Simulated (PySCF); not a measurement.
## Deuteron quadrupole couplings in `CCC1=C(C(F)(F)F)P1`

Compound: C5H6F3P.
Z-matrix (Å and degrees, GFN2-xTB geometry), rows numbered from 1:
```
C 
C   1  1.5258
C   2  1.4653  1  112.46
C   3  1.3122  2  146.99  1    -1.01
C   4  1.4679  3  145.97  2    -1.00
F   5  1.3462  4  112.71  3     2.14
F   5  1.3438  4  112.36  3  -118.04
F   5  1.3451  4  112.29  3   122.13
P   4  1.8441  3   69.72  2  -178.02
H   1  1.0869  2  110.64  3   -59.72
H   1  1.0870  2  109.83  3  -179.74
H   1  1.0868  2  110.65  3    60.21
H   2  1.0946  1  110.48  3   121.19
H   2  1.0945  1  110.55  3  -120.84
H   9  1.4180  3   97.17  4    93.06
```

Level: PBE0/pcSseg-1 (PySCF, non-relativistic); Q(2H) = 0.00286 b; rigid geometry, the same for H and D, with no vibrational averaging.

**Question.** Rank these positions by the coupling χzz of a deuteron there, largest first.
A. H10 (methyl hydrogen)
B. H15 (P–H hydrogen)
C. H13 (methylene hydrogen)

**Answer.** A (210 kHz), C (200 kHz), B (117 kHz).

**Question.** Give the electric field gradient Vzz (the principal value of largest size), its asymmetry and the 2H coupling at each hydrogen.

**Answer.** 
| atom | bonded to | bond length (Å) | Vzz (au) | η | χzz (kHz) |
| --- | --- | --- | --- | --- | --- |
| H10 | C1 | 1.087 | 0.3129 | 0.03 | 210 |
| H11 | C1 | 1.087 | 0.3156 | 0.03 | 212 |
| H12 | C1 | 1.087 | 0.3130 | 0.03 | 210 |
| H13 | C2 | 1.095 | 0.2975 | 0.03 | 200 |
| H14 | C2 | 1.095 | 0.2974 | 0.03 | 200 |
| H15 | P9 | 1.418 | 0.1742 | 0.05 | 117 |

**Question.** Average by the element that carries the hydrogen.

**Answer.** on C: 207 kHz over 5 positions, mean bond length 1.090 Å; on P: 117 kHz over 1 position, mean bond length 1.418 Å.

**Question.** A static deuteron (I = 1) shows a doublet split by (3/2)χ, (3/4)χ(1 + η) and (3/4)χ(1 − η) with the field along z, y and x of the gradient. What are these for H15?

**Answer.** With |χ| = 117.1 kHz and η = 0.053: 176, 92 and 83 kHz, to first order and without motion.

One conformer (not necessarily the lowest) at the GFN2-xTB geometry, without solvent, vibrations or thermal averaging. GFN2-xTB bond lengths can be off by several hundredths of an ångström, more for odd bonds, and the gradients follow them. With so small a basis the couplings can be 20 % off.

The PBE0/pcSseg-1 NMR shielding run behind this (15 atoms in its input) needed 28 s on one thread (processor not recorded).
